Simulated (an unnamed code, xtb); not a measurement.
One start relaxed at several levels (xtb for GFN2-xTB, else the unnamed code in def2-TZVPD with def2 ECPs; correlated levels with the program's default frozen cores; the unnamed code runs restricted): [InH3Cl]−, start shape: tetrahedral.

```xyz
5

In    -0.0954     0.0966     0.0171
H      0.4197     1.1883     1.1663
H     -0.3500     0.8887    -1.4271
H     -1.5179    -0.6109     0.5211
Cl     1.5436    -1.5627    -0.2775
```
Charge -1, spin multiplicity 1.

CCSD(T) started from a stationary point reached with frozen-core MP2/def2-TZVPD with def2 ECPs. Bonds are judged by distance (1.2 times the sum of covalent radii, 1.32 for bridging hydrogen, 1.5 where pieces are held stiffly; atoms across a flat four-ring of two O, N, S or halogen bridges, and doubly bridged s-block atoms, are not joined).

```
level     first stationary point  lowering from it (kcal/mol)          final structure  point group  Cl–In bonds (Å)  In–H bonds (Å)  lowest mode (cm⁻¹)  rough cost (core-s, shared machine)
--------  ----------------------  ---------------------------  -----------------------  -----------  ---------------  --------------  ------------------  -----------------------------------
GFN2-xTB                 minimum                          0.0  same bonds, tetrahedral          C3v            2.338           1.697                 278                                    -
r2SCAN                   minimum                          0.0  same bonds, tetrahedral          C3v            2.502           1.761                 254                                   50
MP2                      minimum                          0.0  same bonds, tetrahedral          C3v            2.479           1.747                 268                                  100
CCSD(T)                  minimum                          0.0  same bonds, tetrahedral          C3v       (withheld)      (withheld)          (withheld)      2000 (from a pre-relaxed start)
```

Estimate the withheld CCSD(T) entries.


- CCSD(T), Cl–In bonds (Å): 2.492
- CCSD(T), In–H bonds (Å): 1.762
- CCSD(T), lowest mode (cm⁻¹): 264

CCSD(T): Frozen orbitals beyond the core potentials: 9.
